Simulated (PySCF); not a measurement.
B3LYP has the VWN-RPA correlation part, as in Gaussian. Delta-SCF ions had no search for a lower state. Excitations are Tamm–Dancoff values on a coarser integration grid. The basis has no diffuse functions, so Rydberg states are missing or too high.

Cartesian coordinates (Å):
SMILES: [Ge]12([Ge]3([F])[Ge]4([F])[Ge]5([Ge]3([F])[Ge]1([Ge]5([F])[Ge]24[F])[F])[F])[F]
```xyz
16

F     -0.0213     3.8507     2.7585
Ge     0.0021     2.4070     1.7081
Ge     1.5776     0.2924     1.3243
F      3.0895    -0.0301     2.1908
Ge     0.0080    -1.8759     0.8931
F     -0.0145    -3.0916     2.1832
Ge    -1.5625     0.2909     1.3196
F     -3.0852    -0.0296     2.1673
Ge    -1.5667    -0.2956    -1.3250
F     -3.1079    -0.0015    -2.1491
Ge    -0.0037     1.8810    -0.9068
F     -0.0313     3.0987    -2.1947
Ge     1.5841    -0.2790    -1.3275
F      3.1099     0.0364    -2.1719
Ge     0.0167    -2.3988    -1.7184
F      0.0051    -3.8550    -2.7515
```
Charge 0, spin multiplicity 1.

Task: Predict the total energy, adiabatic electron affinity (no zero-point term), T1 excitation (TDA), HOMO, vertical ionisation energy (Delta-SCF), vertical electron affinity (Delta-SCF), electron reorganisation energy (four-point) and HOMO–LUMO gap from B3LYP-D3(BJ)/def2-SVP // PBE-D3(BJ)/def2-SVP run with PySCF.

Result: 
```yaml
total_energy: -17412.7870 Ha
adiabatic electron affinity (no zero-point term): 3.93 eV
T1 excitation (TDA): 1.83 eV
HOMO: -7.12 eV
vertical ionisation energy (Delta-SCF): 8.68 eV
vertical electron affinity (Delta-SCF): 2.77 eV
electron reorganisation energy (four-point): 1.737 eV
HOMO–LUMO gap: 2.83 eV
```
